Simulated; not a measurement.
Consider the redistribution: `[PH2][GaH2]` + `FC([SiH3])B[SiH3]` → `F[CH]([GaH2])B[SiH3]` + `[SiH3]P`.

Program: an electronic-structure code. Geometries: PBE0-D4/def2-TZVP. ΔE: electronic, gas phase. CCSD(T)/CBS adds triple-zeta CCSD(T) − MP2 to the extrapolated MP2 energy (def2 sets, frozen cores). This one scheme is used for every species. DFT in def2-TZVPP. For Ga outer-core shells are correlated without core-valence functions, which leaves a few kJ/mol of doubt a bond. Scalar relativity is left out up to krypton. One conformer a species, not always the lowest.

CCSD(T)/CBS gives -11.6 kJ/mol.

Problem. Another level gave -7.6 kJ/mol. Which?
A. PBE0-D4/def2-TZVPP
B. ωB97X-V/def2-TZVPP
C. SCS-MP2/def2-TZVPP
D. PBE/def2-TZVPP

Solution. C. SCS-MP2/def2-TZVPP -7.6, PBE -17.7, PBE0-D4 -12.6, ωB97X-V 0.9 kJ/mol.

Largest T1 diagnostic among the species: 0.014.

In def2-TZVPP, CCSD(T) changes the Hartree–Fock value by −51.6 kJ/mol (the triples alone add −8.8 kJ/mol) and MP2 changes it by −55.8 kJ/mol. The D4 term adds −4.4 kJ/mol with B3LYP and −2.0 kJ/mol with PBE0; it sums over pairs of atoms, weighted by their polarisabilities, and B3LYP, whose exchange is more repulsive, gets the larger term. From PBE to PBE0 (25 % exact exchange), in def2-TZVPP and without D4, ΔE moves by +7.1 kJ/mol.

B3LYP here is the variant with VWN-RPA as its local correlation; programs differ in this.

CCSD(T)/CBS has its own doubt, a few kJ/mol and more with outer-core shells, so smaller differences from it don't rank the levels.

Wall-clock times of runs on species here (6 to 13 atoms): PBE0-D4/def2-TZVPP single point (4 runs), 2.1 to 5.5 s each; wB97X-V/def2-TZVPP single point (4 runs), 6.5 to 13 s each; PBE0-D4/def2-TZVP vibrational analysis (3 runs), 67 s to 4 min each; CCSD(T)/def2-TZVPP single point (4 runs), 14 s to 5.7 min each. They ran on 2 to 4 threads of various Arm Neoverse and Intel Xeon processors (where recorded). Some hosts were shared, and the program was a development build.
